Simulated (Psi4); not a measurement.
Psi4 was given this input:
```
memory 2 GB

molecule {
0 3
  Te   -0.00000000    0.00000000   -0.00000000
  Cl    1.50529057   -1.91103356   -0.16539007
  Cl    1.91460967    1.50159192    0.15746220
  Cl   -1.50510087    1.91713111   -0.06769397
  Cl   -1.91479936   -1.50768947    0.07562184
}

set basis sto-3g
set reference uks
set scf_type pk

energy('b3lyp')
print_variables()
```

What does this run give for the nuclear repulsion energy, <S^2>, total energy, number of basis functions, dipole moment?


```yaml
nuclear_repulsion_energy: 1007.3998 Eh
"<S^2>": 2.003
total_energy: -8369.9475 Eh
number_of_basis_functions: 63
dipole_moment: 0.00 D
```

These values belong to the state on which the SCF converged, which isn't shown to be the lowest.
